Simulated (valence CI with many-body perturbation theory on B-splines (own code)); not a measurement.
# E1 transitions of Ds⁵⁺

Computed by valence CI with perturbative core correlation (CI+MBPT): five valence electrons over a frozen Dirac-Fock core [Rn] 5f14, radial functions for each j: 7 s, 7 p, 8 d, 6 f, 4 g, 1 h, with the one-electron correlation potential Σ1, the two-electron term Σ2, the three-electron term Σ3, Breit, model QED; selected CI, second order for the rest, scaled by the run's own slope (own B-spline code, finite nucleus).

No measured spectrum was set against this ion. As an estimate, terms of the open shell hold to 2 to 4 % of their energy, and close levels can change places; different configurations can be misplaced against each other by 1,000 to 8,000 cm⁻¹. Among the levels kept, up to 1800 cm⁻¹ of a level comes from second order outside the variational space, and about a tenth of that is noise between levels of different J, which matters for small intervals.

Lines 101 to 150 of 556 in falling wavelength, among levels below 26.179 eV, chosen from the strongest by gf and those to the six lowest levels. Wavelengths and rates use the calculated energies, so an error of 2000 cm⁻¹ moves a line at 124.3 nm by 2.5 % and its rate by three times that or more. Electric multipoles are in the length gauge, E1 and E2 with the static RPA response of the core. Weak lines are less certain than strong ones. Lines between different terms over intervals too small for the method are left out, as are lines whose strength nearly cancels. Where a level lies close to another of its J and parity, the split of strength between their lines is uncertain. The highest levels of a list are the least certain.

Levels are named by their leading jj configuration (3d3/2^4 stands for four electrons in 3d with j = 3/2), which in mixed levels can hold well under half, so a name can repeat and another be missing. Letters in brackets count levels of one name in rising energy.

```
λ vac (nm)                               Upper                            Lower   A (s⁻¹)  log gf  Branch %
     124.3   (6d3/2^2 6d5/2^2 7p1/2) J=7/2 [c]   (6d3/2^2 6d5/2^2 7s) J=5/2 [d]  1.00e+08   -0.73       4.3
     123.7     (6d3/2 6d5/2^3 7p1/2) J=5/2 [c]     (6d3/2 6d5/2^3 7s) J=7/2 [c]  2.27e+08   -0.50       2.8
     123.5   (6d3/2^2 6d5/2^2 7p1/2) J=5/2 [e]   (6d3/2^2 6d5/2^2 7s) J=7/2 [b]  8.74e+07   -0.92       2.3
     123.3     (6d3/2^3 6d5/2 7p3/2) J=7/2 [b]     (6d3/2 6d5/2^3 7s) J=7/2 [c]  5.77e+07   -0.98       0.6
     123.1        (6d3/2^3 6d5/2 7p3/2) J=11/2    (6d3/2 6d5/2^3 7s) J=11/2 [b]  5.86e+07   -0.80       0.8
     123.0   (6d3/2^2 6d5/2^2 7p1/2) J=9/2 [c]   (6d3/2^2 6d5/2^2 7s) J=9/2 [b]  5.49e+07   -0.90       2.1
     122.9     (6d3/2 6d5/2^3 7p1/2) J=3/2 [a]     (6d3/2 6d5/2^3 7s) J=1/2 [a]  1.88e+08   -0.77       4.8
     122.7   (6d3/2^2 6d5/2^2 7p1/2) J=7/2 [a]   (6d3/2^2 6d5/2^2 7s) J=9/2 [a]  1.60e+08   -0.54       8.8
     122.6         (6d3/2^3 6d5/2 7p1/2) J=1/2     (6d3/2^3 6d5/2 7s) J=3/2 [a]  5.80e+08   -0.58      67.3
     122.5     (6d3/2 6d5/2^3 7p1/2) J=7/2 [b]   (6d3/2^2 6d5/2^2 7s) J=9/2 [e]  1.47e+08   -0.58       4.5
     121.6   (6d3/2^2 6d5/2^2 7p1/2) J=9/2 [b]   (6d3/2^2 6d5/2^2 7s) J=7/2 [a]  5.50e+07   -0.91       2.4
     121.5      (6d3/2^2 6d5/2^2 7p1/2) J=13/2      (6d3/2^2 6d5/2^2 7s) J=13/2  3.91e+08    0.08      29.3
     121.4    (6d3/2 6d5/2^3 7p1/2) J=11/2 [a]    (6d3/2 6d5/2^3 7s) J=11/2 [a]  2.16e+08   -0.24      13.8
     121.3   (6d3/2^2 6d5/2^2 7p1/2) J=7/2 [e]   (6d3/2^2 6d5/2^2 7s) J=9/2 [d]  4.26e+08   -0.12      12.5
     121.2     (6d3/2^3 6d5/2 7p1/2) J=7/2 [a]     (6d3/2^3 6d5/2 7s) J=7/2 [a]  1.71e+08   -0.52      16.7
     121.1     (6d3/2^3 6d5/2 7p1/2) J=7/2 [b]      (6d3/2^2 6d5/2^3) J=9/2 [b]  1.03e+08   -0.74       3.3
     120.6     (6d3/2 6d5/2^3 7p1/2) J=3/2 [a]   (6d3/2^2 6d5/2^2 7s) J=5/2 [g]  1.50e+08   -0.88       3.8
     120.6   (6d3/2^2 6d5/2^2 7p1/2) J=9/2 [a]   (6d3/2^2 6d5/2^2 7s) J=9/2 [a]  1.93e+08   -0.38      13.0
     120.3      (6d3/2^2 6d5/2^2 7p1/2) J=13/2           (6d3/2 6d5/2^4) J=11/2  1.70e+08   -0.29      12.8
     120.0  (6d3/2^2 6d5/2^2 7p1/2) J=11/2 [a]  (6d3/2^2 6d5/2^2 7s) J=11/2 [a]  2.87e+08   -0.13      20.2
     119.5  (6d3/2^2 6d5/2^2 7p1/2) J=11/2 [b]   (6d3/2^2 6d5/2^2 7s) J=9/2 [b]  6.56e+07   -0.77       1.5
     119.5               (6d3/2^4 7p1/2) J=1/2               (6d3/2^4 7s) J=1/2  6.39e+08   -0.56      83.4
     119.2   (6d3/2^2 6d5/2^2 7p1/2) J=9/2 [d]   (6d3/2^2 6d5/2^2 7s) J=9/2 [d]  2.79e+08   -0.23       9.6
     119.2   (6d3/2^2 6d5/2^2 7p1/2) J=9/2 [b]            (6d3/2 6d5/2^4) J=9/2  7.13e+07   -0.82       3.1
     118.6     (6d3/2 6d5/2^3 7p1/2) J=9/2 [b]   (6d3/2^2 6d5/2^2 7s) J=9/2 [e]  7.87e+07   -0.78       2.9
     118.4   (6d3/2^2 6d5/2^2 7p1/2) J=7/2 [a]      (6d3/2^2 6d5/2^3) J=9/2 [c]  1.38e+08   -0.63       7.6
     118.1    (6d3/2 6d5/2^3 7p1/2) J=11/2 [c]    (6d3/2 6d5/2^3 7s) J=11/2 [b]  8.39e+07   -0.68       2.2
     118.1        (6d3/2 6d5/2^3 7p1/2) J=13/2        (6d3/2 6d5/2^3 7s) J=13/2  4.13e+08    0.08      17.2
     117.6     (6d3/2^3 6d5/2 7p1/2) J=5/2 [a]     (6d3/2^3 6d5/2 7s) J=5/2 [a]  3.89e+08   -0.32      42.7
     117.4    (6d3/2 6d5/2^3 7p1/2) J=11/2 [b]        (6d3/2 6d5/2^3 7s) J=13/2  4.24e+08    0.02      12.8
     117.3   (6d3/2^2 6d5/2^2 7p1/2) J=5/2 [c]     (6d3/2^3 6d5/2 7s) J=7/2 [b]  1.60e+08   -0.70       4.6
     117.2   (6d3/2^2 6d5/2^2 7p1/2) J=7/2 [b]        (6d3/2 6d5/2^4) J=7/2 [a]  7.66e+07   -0.90       3.0
     117.1   (6d3/2^2 6d5/2^2 7p1/2) J=3/2 [e]   (6d3/2^2 6d5/2^2 7s) J=5/2 [f]  2.07e+08   -0.77       8.2
     117.1     (6d3/2 6d5/2^3 7p1/2) J=9/2 [b]    (6d3/2 6d5/2^3 7s) J=11/2 [a]  1.32e+08   -0.57       4.8
     116.9     (6d3/2^3 6d5/2 7p1/2) J=3/2 [a]     (6d3/2^3 6d5/2 7s) J=3/2 [a]  4.91e+08   -0.40      45.3
     116.7    (6d3/2 6d5/2^3 7p1/2) J=11/2 [c]     (6d3/2 6d5/2^3 7s) J=9/2 [a]  4.90e+07   -0.92       1.3
     116.4   (6d3/2^2 6d5/2^2 7p1/2) J=9/2 [a]      (6d3/2^2 6d5/2^3) J=9/2 [c]  1.73e+08   -0.45      11.7
     116.0     (6d3/2^3 6d5/2 7p1/2) J=7/2 [b]         (6d3/2^3 6d5/2 7s) J=9/2  2.02e+08   -0.49       6.4
     115.1   (6d3/2^2 6d5/2^2 7p1/2) J=7/2 [b]   (6d3/2^2 6d5/2^2 7s) J=9/2 [a]  7.84e+07   -0.90       3.0
     115.0   (6d3/2^2 6d5/2^2 7p1/2) J=9/2 [b]  (6d3/2^2 6d5/2^2 7s) J=11/2 [a]  3.04e+08   -0.22      13.1
     114.5   (6d3/2^2 6d5/2^2 7p1/2) J=7/2 [a]     (6d3/2^3 6d5/2 7s) J=5/2 [b]  6.94e+07   -0.96       3.8
     114.4     (6d3/2 6d5/2^3 7p1/2) J=9/2 [c]    (6d3/2 6d5/2^3 7s) J=11/2 [a]  3.42e+08   -0.17      12.5
     114.3     (6d3/2^3 6d5/2 7p1/2) J=7/2 [a]     (6d3/2^3 6d5/2 7s) J=5/2 [a]  7.36e+07   -0.94       7.2
     114.1     (6d3/2^3 6d5/2 7p1/2) J=3/2 [b]     (6d3/2^3 6d5/2 7s) J=5/2 [a]  5.17e+08   -0.39      23.9
     114.0  (6d3/2^2 6d5/2^2 7p1/2) J=11/2 [a]   (6d3/2^2 6d5/2^2 7s) J=9/2 [a]  5.47e+07   -0.89       3.8
     113.9        (6d3/2 6d5/2^3 7p1/2) J=13/2    (6d3/2 6d5/2^3 7s) J=11/2 [a]  6.99e+07   -0.72       2.9
     113.5   (6d3/2^2 6d5/2^2 7p1/2) J=9/2 [c]            (6d3/2 6d5/2^4) J=9/2  9.20e+07   -0.75       3.6
     113.3    (6d3/2 6d5/2^3 7p1/2) J=11/2 [b]    (6d3/2 6d5/2^3 7s) J=11/2 [a]  8.76e+07   -0.69       2.6
     113.2   (6d3/2^2 6d5/2^2 7p1/2) J=7/2 [a]      (6d3/2^2 6d5/2^3) J=7/2 [d]  1.34e+08   -0.68       7.3
     113.1         (6d3/2^3 6d5/2 7p1/2) J=9/2      (6d3/2^2 6d5/2^3) J=9/2 [a]  1.50e+08   -0.54      18.6
```

Run time: the calculation behind this took 16 min of wall time on one thread of Intel Xeon at 2.3 GHz. The host was shared with other jobs.
